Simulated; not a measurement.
Results at the PBE0-D4/def2-TZVP geometry: LUMO energy (ωB97M-V/def2-TZVPP) 0.68 eV; HOMO energy (B3LYP/def2-TZVPP) -6.93 eV; HOMO–LUMO gap (PBE/def2-TZVPP) 3.60 eV.

Each molecule was computed in one conformer, which needn't be the lowest.

Task: Which molecule gave them?
A. `[OH][W](=[S])(=[S])[Cl]`
B. `C[N]=[W]([O]C)([O]C)([O]C)[O]C`
C. `C[O][W]([OH])([OH])([O]C)([O]C)[O]C`
D. `C[O][W](=[NH])(=[NH])[Cl]`

Result: B. The others give `C[O][W](=[NH])(=[NH])[Cl]`: 0.72, -7.45, 4.23; `C[O][W]([OH])([OH])([O]C)([O]C)[O]C`: 0.53, -7.39, 3.98; `[OH][W](=[S])(=[S])[Cl]`: -0.97, -7.21, 2.75.

B3LYP here is the variant with VWN-RPA as its local correlation; programs differ in this.

Wall-clock time of a run on species here: PBE0-D4/def2-TZVP vibrational analysis, 1.8 min. It ran on 4 threads of Arm Neoverse V2. Shared host; development build.
